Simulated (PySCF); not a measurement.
Gas-phase reaction: 2 BrF + Br2 + 2 C2F5 = 4 CF3Br

Computed with PySCF and rigid-rotor harmonic-oscillator thermochemistry at 1 bar. † marks an energy on the PBE0/def2-TZVP geometry and frequencies; other levels use their own. CCSD(T) freezes the core. 6-31G* has spherical d functions here. Open shells (unrestricted): C2F5 (multiplicity 2); the rest are closed-shell singlets. B3LYP is the form with VWN-RPA correlation. Br: all electrons, no relativistic terms. C2F5: computed as isolated molecules; such fragments, hydroxides, amides, oligomers or adducts are transient or little studied in the gas. CCSD(T) isn't extrapolated to the basis-set limit.

```
level               ΔH°(298 K), kJ
------------------  --------------
B3LYP/6-31G*                  -717
BLYP/def2-TZVP†                [?]
CCSD(T)/def2-SVP†              [?]
HF/6-31G*                      [?]
HF/def2-TZVP†                  [?]
M06-2X/def2-TZVP†             -739
PBE/def2-TZVP†                -701
PBE0/def2-QZVP†               -706
r2SCAN/def2-TZVP†             -728
LDA/def2-TZVP†                -812
ωB97M-V/def2-TZVP†            -740
```

Task: What belongs in the gaps?

Result: 
- BLYP/def2-TZVP†, ΔH°(298 K), kJ: -643
- CCSD(T)/def2-SVP†, ΔH°(298 K), kJ: -750
- HF/6-31G*, ΔH°(298 K), kJ: -644
- HF/def2-TZVP†, ΔH°(298 K), kJ: -616
